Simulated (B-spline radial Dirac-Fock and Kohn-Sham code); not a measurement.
**Scattering functions of No⁸⁷⁺**

System: the No⁸⁷⁺ ion, [Ne] 3s2 3p3.

The computed values come from a radial atomic solver: relativistic Hartree-Fock (Dirac-Fock) wave functions, averaged over the configuration. f₀ is the Fourier transform of the spherical electron density, S the Waller-Hartree incoherent function, and s = sin θ/λ. The electron scattering factor follows from the Mott-Bethe formula f_e = 0.023934 Å⁻¹·(Z − f₀)/s².

```csv
s (Å⁻¹),f₀,S,f_e (Å)
0,15.000,0.000,–
0.05,14.998,0.002,832.922
0.1,14.992,0.010,208.244
0.15,14.983,0.022,92.563
0.2,14.969,0.039,52.075
0.25,14.952,0.061,33.335
0.3,14.931,0.087,23.155
0.35,14.906,0.119,17.016
0.4,14.878,0.155,13.032
0.45,14.845,0.195,10.301
0.5,14.810,0.240,8.347
0.6,14.727,0.343,5.802
0.7,14.631,0.462,4.268
0.8,14.521,0.596,3.271
0.9,14.399,0.745,2.588
1,14.264,0.906,2.100
1.1,14.118,1.080,1.738
1.2,13.962,1.263,1.463
1.4,13.620,1.656,1.079
1.6,13.246,2.074,0.830
1.8,12.846,2.507,0.659
2,12.427,2.945,0.536
2.5,11.342,4.015,0.347
3,10.274,4.990,0.244
3.5,9.291,5.838,0.181
4,8.427,6.565,0.140
5,7.076,7.742,0.091
6,6.117,8.687,0.064
```

f₀ starts at the number of electrons, 15, and has fallen to half at s ≈ 4.69 Å⁻¹. The sum of ⟨r²⟩ over the electrons is 0.1046 bohr². For an ion f_e diverges as s goes to zero, because of the net charge.
